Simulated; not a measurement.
The gradient vanishes at this geometry of [W(O)2(OH)]+.

```xyz
5

W      0.5454     0.0796     0.6273
O      1.6056    -0.7785    -0.3441
O     -0.3385    -1.1154     1.3987
O     -0.5942     0.9527    -0.4743
H     -1.2182     0.8618    -1.2077
```
Charge +1, spin multiplicity 1.

Question: Minimum or saddle, according to PBE0/def2-TZVP with def2 ECPs, restricted?

Answer: Minimum. Modes (cm⁻¹): 47, 256, 285, 392, 592, 850, 1051, 1107, 3804. Spin–orbit coupling is left out, which matters for heavy atoms.
